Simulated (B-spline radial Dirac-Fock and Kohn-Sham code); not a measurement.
# Binding energies of Fm

System: atomic fermium, configuration 1s2 2s2 2p6 3s2 3p6 3d10 4s2 4p6 4d10 4f14 5s2 5p6 5d10 5f12 6s2 6p6 6d1 7s1 (an excited configuration); nuclear rms radius 5.8852 fm (A = 257).

Input of the calculation (task.json; shells as n, l, electrons):

```json
{"items": [{
  "Z": 100,
  "q": 0,
  "cfg": [[1, 0, 2], [2, 0, 2], [2, 1, 6], [3, 0, 2], [3, 1, 6], [3, 2, 10], [4, 0, 2], [4, 1, 6], [4, 2, 10], [4, 3, 14], [5, 0, 2], [5, 1, 6], [5, 2, 10], [5, 3, 12], [6, 0, 2], [6, 1, 6], [6, 2, 1], [7, 0, 1]],
  "A": 257,
  "rrms": 5.8852,
  "do": ["binding"]
}]}
```

Run with: `python xray_run.py task.json out`

Level of theory: Dirac-Fock ΔSCF + Breit + QED; a radial atomic solver. Correlation and solid-state effects are left out. Energies are counted from the vacuum level. Subshells whose hole state is unreliable or did not converge are left out.

All terms are in eV, carry their sign (relaxation lowers the binding energy) and add up to the binding energy; ⟨r⟩ is the mean radius of the orbital in the initial state.

| subshell | −ε (Koopmans) | relaxation | Breit | self-energy | vacuum polarisation | binding energy | ⟨r⟩ (bohr) |
| --- | --- | --- | --- | --- | --- | --- | --- |
| 1s | 143031.6 | -117.85 | -645.20 | -483.82 | 137.64 | 141922.4 | 0.012 |
| 2s | 27804.5 | -72.48 | -83.86 | -84.09 | 23.45 | 27587.5 | 0.049 |
| 2p1/2 | 26869.7 | -78.98 | -139.11 | -11.25 | 3.77 | 26644.1 | 0.040 |
| 2p3/2 | 21017.8 | -71.01 | -68.81 | -7.87 | -0.65 | 20869.4 | 0.051 |
| 3s | 7293.1 | -43.81 | -17.25 | -19.78 | 5.57 | 7217.8 | 0.129 |
| 3p1/2 | 6864.9 | -45.66 | -28.91 | -3.21 | 1.00 | 6788.1 | 0.121 |
| 3p3/2 | 5475.1 | -41.22 | -13.37 | -2.19 | -0.20 | 5418.1 | 0.141 |
| 3d3/2 | 4814.3 | -45.29 | -12.39 | 1.12 | -0.23 | 4757.6 | 0.121 |
| 3d5/2 | 4549.1 | -43.91 | -8.23 | 0.48 | -0.21 | 4497.2 | 0.127 |
| 4s | 1993.3 | -23.63 | -4.20 | -5.44 | 1.55 | 1961.6 | 0.279 |
| 4p1/2 | 1793.8 | -23.91 | -7.14 | -0.79 | 0.27 | 1762.2 | 0.276 |
| 4p3/2 | 1412.2 | -21.54 | -2.82 | -0.53 | -0.07 | 1387.2 | 0.314 |
| 4d3/2 | 1098.5 | -22.01 | -2.25 | 0.33 | -0.07 | 1074.5 | 0.308 |
| 4d5/2 | 1030.3 | -21.35 | -1.22 | 0.17 | -0.07 | 1007.9 | 0.318 |
| 5s | 474.3 | -12.20 | -1.02 | -1.45 | 0.41 | 460.1 | 0.572 |
| 5p1/2 | 390.1 | -11.82 | -1.68 | -0.18 | 0.07 | 376.4 | 0.589 |
| 5p3/2 | 292.2 | -10.30 | -0.55 | -0.11 | -0.02 | 281.2 | 0.668 |
| 5d3/2 | 166.8 | -9.32 | -0.33 | 0.09 | -0.02 | 157.2 | 0.733 |
| 5d5/2 | 151.8 | -8.85 | -0.10 | 0.05 | -0.02 | 142.9 | 0.760 |
| 5f | 12.65 | -5.88 | 0.11 | 0.04 | -0.01 | 6.91 | 1.121 |
| 6p1/2 | 44.42 | -3.83 | -0.26 | -0.03 | 0.01 | 40.31 | 1.412 |
| 6p3/2 | 28.14 | -2.90 | -0.06 | 0.00 | -0.01 | 25.16 | 1.698 |
| 6d | 2.51 | -0.17 | 0.00 | 0.01 | 0.00 | 2.34 | 4.768 |
| 7s | 6.14 | -0.58 | -0.01 | -0.02 | 0.01 | 5.53 | 4.060 |

For the deepest level, K (1s), the Breit terms make up -0.455 % of the binding energy, QED -0.244 % and orbital relaxation -0.083 %.

Spin-orbit splittings: 2p 5774.7 eV, 3p 1370.0 eV, 3d 260.3 eV, 4p 375.0 eV, 4d 66.61 eV, 5p 95.20 eV, 5d 14.32 eV.
